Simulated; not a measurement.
Results of a calculation; reference values are marked as such.
Species: Ra LXXXIII. Configuration: [He] 2s2 2p2 (the NIST ground configuration). Code: a radial shooting solver on a logarithmic mesh with Libxc functionals. Model: scalar-relativistic Kohn-Sham, PBE, spin-unpolarised, spherical densities, point nucleus.

Radial electron density D(r) = 4 pi r^2 rho(r):

| r (bohr) | D(r) (e/bohr) |
|---|---|
| 0.001198 | 21.92 |
| 0.001329 | 25.10 |
| 0.001475 | 28.68 |
| 0.00165 | 32.99 |
| 0.001831 | 37.45 |
| 0.002031 | 42.35 |
| 0.002272 | 48.15 |
| 0.002521 | 53.98 |
| 0.002797 | 60.22 |
| 0.003104 | 66.82 |
| 0.003472 | 74.22 |
| 0.003852 | 81.25 |
| 0.004274 | 88.27 |
| 0.004743 | 95.09 |
| 0.005305 | 102.0 |
| 0.005886 | 107.6 |
| 0.006531 | 112.3 |
| 0.007247 | 115.7 |
| 0.008106 | 117.6 |
| 0.008995 | 117.6 |
| 0.009981 | 115.6 |
| 0.01116 | 111.3 |
| 0.01239 | 105.5 |
| 0.01374 | 98.22 |
| 0.01525 | 90.00 |
| 0.01706 | 80.86 |
| 0.01893 | 72.94 |
| 0.021 | 66.37 |
| 0.0233 | 61.81 |
| 0.02607 | 59.60 |
| 0.02892 | 60.08 |
| 0.03209 | 62.55 |
| 0.0359 | 66.43 |
| 0.03983 | 69.88 |
| 0.0442 | 71.87 |
| 0.04904 | 71.28 |
| 0.05485 | 67.08 |
| 0.06086 | 59.88 |
| 0.06753 | 50.24 |
| 0.07494 | 39.36 |
| 0.08382 | 27.80 |
| 0.093 | 18.46 |
| 0.1032 | 11.19 |
| 0.1145 | 6.129 |
| 0.1281 | 2.831 |
| 0.1421 | 1.217 |
| 0.1577 | 0.4564 |
| 0.1764 | 0.1342 |
| 0.1957 | 0.03624 |
| 0.2172 | 0.008141 |
| 0.241 | 0.001493 |
| 0.2695 | 0.0001868 |

D(r) has 2 maxima, at r = 0.00850, 0.0456 bohr, and minima at 0.0269 bohr, inside which lie 2.17 electrons.

The calculation behind this took 0.05 s of wall time on one thread (processor not recorded).
